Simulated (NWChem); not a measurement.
```json
[
 {"": "A", "SMILES": "C1(=O)O[SiH2]CO1", "formula": "C2H4O3Si", "geometry optimised at": "PBE0/def2-SVP"},
 {"": "B", "SMILES": "[SiH](O)(Br)N", "formula": "SiNH4OBr", "geometry optimised at": "PBE0/def2-SVP"},
 {"": "C", "SMILES": "Cl[Si](O)(C=O)Cl", "formula": "CH2Cl2O2Si", "geometry optimised at": "B3LYP/6-31G* (spherical d)"},
 {"": "D", "SMILES": "[Si](Cl)(F)(Cl)F", "formula": "SiCl2F2", "geometry optimised at": "PBE0/def2-SVP"}
]
```

Task: Rank by solvation free energy in water, lowest first, as NWChem gives it at PBE0/def2-SVP with SMD on gas-phase geometries. Flexible species stand in one conformer each, which need not be the lowest.

Result: A (-6.8 kcal/mol), B (-5.9 kcal/mol), C (-3.8 kcal/mol), D (1.2 kcal/mol)
